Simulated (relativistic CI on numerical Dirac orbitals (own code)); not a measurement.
Level scheme of Db34+

Calculated at this level of theory: Dirac-Coulomb-Breit CI, KLI orbitals optimised for each configuration, a model potential for QED, unscaled Slater integrals (own radial code, finite nucleus).

Configurations in the expansion (outside the closed core [Kr] 4d10 4f14): 5s2 5p6 5d3, 5s2 5p6 5d2 5f, 5s2 5p5 5d4, 5s2 5p6 5d2 5g, 5s2 5p6 5d2 6s, 5s2 5p5 5d3 5f, 5s 5p6 5d4, 5s2 5p6 5d 5f 6s, 5s2 5p6 5d2 6p, 5s2 5p5 5d3 5g, 5s 5p6 5d3 5f, 5s2 5p6 5d 6s 6p, 5s2 5p6 5d 5f 5g, 5s2 5p6 5d2 6d, 5s2 5p5 5d3 6s, 5s 5p6 5d3 5g, 5s2 5p6 5d 5g 6p, 5s2 5p6 5d2 6f, 5s2 5p6 5d2 7s, 5s2 5p6 5d2 7p, 5s2 5p6 5d2 6g, 5s 5p6 5d2 5f 6s, 5s2 5p6 5d2 7d, 5s2 5p6 5d 5f2, 5s2 5p6 5f3, 5s2 5p6 5f2 5g, 5s2 5p6 5f2 6s, 5s2 5p5 5d 5f3, 5s2 5p6 5d 6s2, 5s2 5p6 5f 6s2, 5s2 5p6 5g 6s2, 5s2 5p5 5d 5f 6s2, 5s2 5p6 5d 6p2, 5s2 5p6 5f 6p2, 5s2 5p6 5g 6p2, 5s2 5p6 6s 6p2, 5s2 5p5 5d 5f 6p2. Double excitations out of closed p, d and f shells are left out; levels of such configurations are missing from the list, as are those of other unlisted configurations, and high levels can miss mixing partners. These lack a partner that the ground configuration has and come out too high: 5s2 5p6 5d2 6p, 5s2 5p5 5d3 5g, 5s 5p6 5d3 5f, 5s2 5p6 5d2 6d, 5s2 5p5 5d3 6s.

The lowest level is 5s2 5p6 5d3 4F_3/2, with 42 % of that term; Hund's rules for 5s2 5p6 5d3 give 4F with J = 3/2, in agreement.

| No. | Configuration | Term | J | E (eV) | % | Landé g | Lifetime (s) |
| --- | --- | --- | --- | --- | --- | --- | --- |
| 1 | 5s2 5p6 5d3 | 4F | 3/2 | 0.000 | 42 | 0.739 |  |
| 2 | 5s2 5p6 5d3 | 4F | 5/2 | 23.906 | 80 | 1.061 | 6.14e-06 |
| 3 | 5s2 5p6 5d3 | 4P | 3/2 | 25.555 | 38 | 1.172 | 7.83e-06 |
| 4 | 5s2 5p6 5d3 | 2H | 9/2 | 27.099 | 48 | 1.034 |  |
| 5 | 5s2 5p6 5d3 | 2G | 7/2 | 27.127 | 50 | 1.040 | 1.84e-03 |
| 6 | 5s2 5p6 5d3 | 4P | 1/2 | 27.248 | 57 | 1.806 | 2.05e-05 |
| 7 | 5s2 5p6 5d3 | 2D | 5/2 | 34.278 | 46 | 1.229 | 6.42e-05 |
| 8 | 5s2 5p6 5d3 | 4F | 7/2 | 50.609 | 69 | 1.134 | 3.44e-06 |
| 9 | 5s2 5p6 5d3 | 4F | 9/2 | 52.165 | 49 | 1.136 | 5.87e-06 |
| 10 | 5s2 5p6 5d3 | 4P | 3/2 | 53.490 | 40 | 1.114 | 3.04e-06 |
| 11 | 5s2 5p6 5d3 | 2P | 1/2 | 54.379 | 57 | 1.525 | 4.52e-06 |
| 12 | 5s2 5p6 5d3 | 4P | 5/2 | 54.491 | 45 | 1.320 | 5.49e-06 |
| 13 | 5s2 5p6 5d3 | 2H | 11/2 | 55.011 | 99 | 1.088 | 1.49e-05 |
| 14 | 5s2 5p6 5d3 | 2D | 5/2 | 57.434 | 44 | 1.085 | 9.33e-06 |
| 15 | 5s2 5p6 5d3 | 2F | 7/2 | 57.516 | 76 | 1.086 | 1.16e-05 |
| 16 | 5s2 5p6 5d3 | 2D | 3/2 | 63.906 | 82 | 0.865 | 5.87e-06 |
| 17 | 5s2 5p6 5d3 | 2G | 9/2 | 78.879 | 48 | 1.173 | 2.96e-06 |
| 18 | 5s2 5p6 5d3 | 2P | 3/2 | 82.786 | 43 | 1.159 | 2.80e-06 |
| 19 | 5s2 5p6 5d3 | 2D | 5/2 | 86.175 | 59 | 1.176 | 2.36e-06 |
| 20 | 5s2 5p5 5d4 | 4P° | 3/2 | 144.540 | 21 | 1.438 | 1.14e-10 |
| 21 | 5s2 5p5 5d4 | 6D° | 5/2 | 165.769 | 26 | 1.494 | 1.11e-10 |
| 22 | 5s2 5p5 5d4 | 4P° | 1/2 | 168.816 | 28 | 1.746 | 5.51e-11 |
| 23 | 5s2 5p5 5d4 | 4D° | 7/2 | 168.995 | 23 | 1.279 | 1.13e-10 |
| 24 | 5s2 5p5 5d4 | 4F° | 9/2 | 169.281 | 29 | 1.212 | 1.39e-10 |
| 25 | 5s2 5p5 5d4 | 2D° | 3/2 | 169.452 | 26 | 1.287 | 1.15e-10 |
| 26 | 5s2 5p5 5d4 | 4G° | 11/2 | 171.399 | 32 | 1.157 | 2.04e-10 |
| 27 | 5s2 5p5 5d4 | 2G° | 7/2 | 171.737 | 23 | 1.079 | 9.15e-11 |
| 28 | 5s2 5p5 5d4 | 4F° | 5/2 | 173.452 | 24 | 1.051 | 9.31e-11 |
| 29 | 5s2 5p5 5d4 | 4D° | 3/2 | 174.462 | 23 | 1.419 | 9.36e-11 |
| 30 | 5s2 5p5 5d4 | 4D° | 5/2 | 175.781 | 25 | 1.250 | 7.10e-11 |
| 31 | 5s2 5p5 5d4 | 2G° | 9/2 | 177.191 | 31 | 1.129 | 2.28e-10 |
| 32 | 5s2 5p5 5d4 | 4F° | 7/2 | 177.994 | 25 | 1.145 | 1.52e-10 |
| 33 | 5s2 5p5 5d4 | 4G° | 5/2 | 180.631 | 31 | 0.828 | 3.35e-12 |
| 34 | 5s2 5p5 5d4 | 4D° | 1/2 | 184.331 | 33 | 0.752 | 1.49e-12 |
| 35 | 5s2 5p5 5d4 | 2D° | 3/2 | 184.447 | 32 | 0.822 | 2.47e-12 |
| 36 | 5s2 5p5 5d4 | 6D° | 7/2 | 190.953 | 31 | 1.363 | 7.82e-11 |
| 37 | 5s2 5p5 5d4 | 6D° | 9/2 | 191.370 | 30 | 1.263 | 1.86e-10 |
| 38 | 5s2 5p5 5d4 | 6D° | 3/2 | 192.804 | 22 | 1.465 | 4.72e-11 |
| 39 | 5s2 5p5 5d4 | 4P° | 1/2 | 193.117 | 32 | 1.519 | 1.34e-10 |
| 40 | 5s2 5p5 5d4 | 4G° | 11/2 | 193.716 | 32 | 1.201 | 1.89e-10 |
| 41 | 5s2 5p5 5d4 | 4F° | 5/2 | 194.562 | 24 | 1.322 | 1.21e-10 |
| 42 | 5s2 5p5 5d4 | 4D° | 7/2 | 194.925 | 29 | 1.140 | 4.99e-11 |
| 43 | 5s2 5p5 5d4 | 4H° | 13/2 | 195.733 | 45 | 1.156 | 1.25e-10 |
| 44 | 5s2 5p5 5d4 | 4D° | 5/2 | 195.840 | 38 | 1.290 | 3.11e-11 |
| 45 | 5s2 5p5 5d4 | 4F° | 7/2 | 196.524 | 28 | 1.189 | 5.73e-11 |

Energies count from the lowest computed level; ° marks odd parity; lifetimes are radiative, by E1, M1, E2, M2, E3 decay to levels of this space only; some are left blank where a channel outside the calculation adds to the decay or the decay crosses a small, uncertain gap.

The mean weight of the leading LS term, summed over parents, in these 45 levels is 40 %, and that of the leading jj configuration (from the same eigenvectors) 95 %, so jj coupling describes them better and the LS labels are nominal.

At this charge energies of transitions that change n are usually good to better than 1 %, and those within a shell (Δn = 0) to a few per cent. Terms inside the open d or f shell come out 10 to 20 % too wide with unscaled integrals.

LS names give the leading component of a level, which can be under half, so a name can repeat, a term be missing and a line seem to break the LS rules.

Run time: the run behind this took 18 s on one thread of Intel Xeon Platinum 8375C (Ice Lake). The host was shared with other jobs, which can slow a run.
